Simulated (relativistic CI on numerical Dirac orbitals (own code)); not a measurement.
Calculated at this level of theory: Dirac-Coulomb-Breit CI, KLI orbitals optimised for each configuration, model QED (radiative potential, 1s self-energy scaled to tabulated hydrogen-like ionisation energies up to Z = 110 and extrapolated), unscaled Slater integrals (own radial code, finite nucleus).

The strongest absorption lines from the ground level of an ion, among the configurations computed and to levels below about 10500 eV (vacuum wavelength in Å, gf): 1.3275 (0.063), 1.6119 (1.3), 1.6623 (0.14), 1.7009 (4.1), 1.8308 (4.5), 2.1292 (0.16), 2.2219 (0.77), 2.4499 (0.32).

Question: Which ion is it?
A. Og90+
B. Rg83+
C. Og92+
D. Og88+

Answer: A. Og90+ has 28 electrons and the ground level 3p⁶3d¹⁰ ¹S0; the strongest line goes to 3p⁶3d⁹4f ¹P°1. The pattern of lines fixes the number of electrons, and along that sequence the line energies rise steadily with the charge (about as its square where n changes within one kind of shell, about linearly where n is kept but much faster in heavy ions where fine structure, which grows about as Z⁴, sets the gap, and irregularly where shells cross), which fixes Z. Configurations outside the model, such as inner-shell arrays, can give stronger lines. At this charge energies of transitions that change n are usually good to better than 1 %, and those within a shell (Δn = 0) to a few per cent.

LS names give the leading component of a level, which can be under half, so a name can repeat, a term be missing and a line seem to break the LS rules.

The calculation behind this took 1.8 s on one thread (processor not recorded).
